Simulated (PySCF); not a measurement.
**Computed properties of C₄H₁₀O, SMILES CCOCC**

diethyl ether (C4H10O), SMILES C(C)OCC. Geometry: PBE0-D3(BJ)/def2-SVP. The values are those of a single conformer. All values are computed for the isolated molecule unless a solvent is named; none is compared with measurement here.

**Structure.** All 39 harmonic modes at PBE0-D3(BJ)/def2-SVP (PySCF) are real, so it is a minimum. With heavy atoms numbered as in [CH3:1][CH2:2][O:3][CH2:4][CH3:5], the shortest bond between them is C2–O3 at 1.400 Å and the longest C4–C5 at 1.519 Å.

**Vibrations.** The strongest infrared lines (harmonic, unscaled, degenerate partners summed) lie at 1234 cm⁻¹ (190 km/mol, C 42 %, O 38 %, H 20 %), 2992 cm⁻¹ (83 km/mol, H 94 %), 1413 cm⁻¹ (52 km/mol, H 73 %, C 26 %). The softest mode is at 54 cm⁻¹ and the zero-point energy is 86.0 kcal/mol.

**Electronic structure.** PBE0/def2-TZVP (PySCF) places the frontier levels at -7.29 and 1.33 eV, a gap of 8.62 eV, and gives a dipole moment of 1.11 D and a mean polarisability of 55.9 bohr³.

**Excitations.** TDDFT-ωB97X/def2-SVPD (PySCF) has S1 at 7.74 eV (160 nm, f = 0.021, weak); the most intense of the 10 singlets computed lies at 10.10 eV (f = 0.10). T1 (TDA) is at 7.68 eV. No vertical singlet excitation falls in the visible range (under 3.1 eV).

**NMR.** GIAO shifts at HF/pcSseg-1 (PySCF) (non-relativistic, atoms alike by connectivity averaged): ¹³C from 18.4 to 60.5 ppm against TMS; ¹H from 1.5 to 3.3 ppm against TMS.
